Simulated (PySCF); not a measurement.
This PySCF input asks for the spin–spin couplings of `InChI=1S/CBr3F/c2-1(3,4)5`; the geometry comes from GFN2-xTB.

```python
import basis_set_exchange as bse
import numpy as np
from pyscf import gto, dft
from pyscf.data import nist
from pyscf.prop import ssc

atoms = """
F     0.007297    0.023787    1.429185
C     0.002022    0.002230    0.105583
Br    1.764832   -0.543918   -0.515349
Br   -0.418075    1.787435   -0.544325
Br   -1.347454   -1.266681   -0.492280
"""
names = {"F": "pcJ-1", "C": "pcJ-1", "Br": "pcSseg-1"}
basis = {el: gto.basis.parse(bse.get_basis(n, elements=[el], fmt="nwchem")) for el, n in names.items()}
mol = gto.M(atom=atoms, basis=basis, charge=0, verbose=0)
mf = dft.RKS(mol, xc="B3LYP")
mf.grids.level = 2
mf.grids.alignment = dft.numint.BLKSIZE   # the property module wants whole blocks of grid points
mf.conv_tol = 1e-9
mf.kernel()

sc = ssc.RKS(mf)
sc.with_fcsd = True   # Fermi contact and spin-dipole together
sc.max_cycle_cphf = 60
g = {"C": 1.4048236, "F": 5.257736}   # nuclear g factors of 13C, 19F
sc.nuc_pair = [(i, j) for i in range(mol.natm) for j in range(i + 1, mol.natm)
               if mol.atom_pure_symbol(i) in g and mol.atom_pure_symbol(j) in g]
K = sc.kernel()
unit = nist.HARTREE2J / nist.PLANCK * (0.5 * nist.E_MASS / nist.PROTON_MASS) ** 2
for (i, j), k in zip(sc.nuc_pair, K):
    a, b = mol.atom_pure_symbol(i), mol.atom_pure_symbol(j)
    J = unit * g[a] * g[b] * np.trace(k) / 3
    if abs(J) >= 1:
        print("%s%d %s%d %8.1f Hz" % (a, i, b, j, J))
```

Q: What are the results?

A: 
```
F0 C1   -471.5 Hz
```

These numbers come from an equivalent density-fitted implementation of the same equations, which agrees with the script to about 0.1 Hz, so last digits may differ.

Size and cost of the density-fitted run: 177 basis functions, 25 s wall time on 1 thread of an Arm Neoverse V1, shared host.
